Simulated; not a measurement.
Values are calculated unless marked as measured or tabulated.
Species: Be2+. Configuration: [He] (the NIST ground configuration).

Code: a radial shooting solver on a logarithmic mesh with Libxc functionals. Model: scalar-relativistic Kohn-Sham, PBE, spin-polarised, spherical densities, finite nucleus; Fermi nuclear charge, rms radius 2.519 fm.

Energy parts (Ry):
total: -27.24464
kinetic: 27.16754
electron-nucleus: -58.92315
Hartree: 9.06103
exchange-correlation: -4.55006

Orbitals (lengths in bohr, moments of r in powers of bohr; <r^-3> diverges for s and p1/2; r(max) is where P^2 peaks):
orbital,occ.,eigenvalue (Ry),<r^2>,<r^-3>,r(max),<1/r>
1s,2,-9.72260,0.2370,-,0.2652,3.683

The highest occupied level is 1s at -132.28 eV. Summed over all electrons, <r^2> = 0.4740 bohr^2, which gives a Langevin (diamagnetic) susceptibility term of -0.375 x 10^-6 cm^3/mol. For comparison, the ionisation energy in NIST's Atomic Spectra Database is 153.90 eV (theoretical). In exact Kohn-Sham theory the highest level is minus the ionisation energy, but local and semilocal functionals leave it too shallow, through self-interaction and a potential that decays too fast; potentials with the right tail come closer.

Timing: the calculation behind this took 0.07 s (wall time) on one thread (processor not recorded).
